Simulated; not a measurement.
Species: CH$_{12}$N$_{2}$Si$_{3}$, net charge 0, singlet state. SMILES: C[SiH](N[SiH3])N[SiH3]
Coordinates optimised at B3LYP-D3(BJ)/def2-TZVP:
```xyz
18

Si    -0.3525    -0.4492     0.9978
C     -0.0815     1.1811     1.8642
N      1.0381    -0.7347     0.0102
Si     2.4735     0.2126    -0.1831
N     -1.7423    -0.4658    -0.0314
Si    -1.8046     0.1195    -1.6578
H     -0.5715    -1.5196     2.0040
H     -0.9379     1.4103     2.5016
H      0.8094     1.1626     2.4963
H      0.0252     1.9976     1.1466
H      1.0216    -1.5885    -0.5309
H      3.2133     0.3737     1.0929
H      3.3417    -0.4846    -1.1599
H      2.1708     1.5739    -0.6861
H     -2.5867    -0.8789     0.3366
H     -3.2208     0.3761    -2.0134
H     -1.2510    -0.8402    -2.6471
H     -1.0250     1.3738    -1.7723
```
Charge 0, spin multiplicity 1.

Quantity: vertical triplet-singlet gap (E(triplet) - E(singlet); each state is the SCF solution reached for its spin), in eV. Valence correlation only, unless marked. UHF or UKS for open shells. Spin-orbit coupling is left out. No relativistic terms. 

```
level                    program  vertical triplet-singlet gap (eV)
-----------------------  -------  ---------------------------------
r2SCAN/def2-TZVPD        unnamed                               5.50
B3LYP/def2-TZVPD         unnamed                               5.68
BHLYP/def2-TZVPD         unnamed                               5.99
RI-MP2/aug-cc-pV(T+d)Z   unnamed                               6.52
CCSD/aug-cc-pV(D+d)Z     unnamed                               5.96
CCSD(T)/aug-cc-pV(D+d)Z  unnamed                               5.93
```
